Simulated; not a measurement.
H5Al2Si, SMILES `[AlH2][Al-][SiH3]` (lower singlet) (charge -1, multiplicity 1). This singlet lies 0.16 eV below the relaxed triplet at the level frozen-core CCSD(T)/aug-cc-pVDZ.

Z-matrix (Å, degrees):
```
Si
H 1 1.5087
H 1 1.5091 2 102.90
H 1 1.5113 2 101.59 3 103.62
Al 1 2.5599 2 108.58 4 123.24
Al 5 2.6124 1 85.64 2 78.46
H 6 1.6352 5 128.52 1 -94.46
H 6 1.6357 7 106.26 5 170.07
```
Charge -1, spin multiplicity 1.

The restricted HF start is unstable towards unrestricted orbitals.

Q: Give the natural occupations of the active orbitals, the CASSCF energy and the corrected energy for the program with frozen-core SC-NEVPT2@CASSCF(6e,6o)/aug-cc-pVTZ // B3LYP-D3(BJ)/def2-TZVPD.

A: 
| Quantity | Result |
|---|---|
| natural occupations | 1.99, 1.96, 1.89, 0.08, 0.05, 0.03 |
| CASSCF energy | -775.7187 Ha |
| corrected energy | -775.9846 Ha |
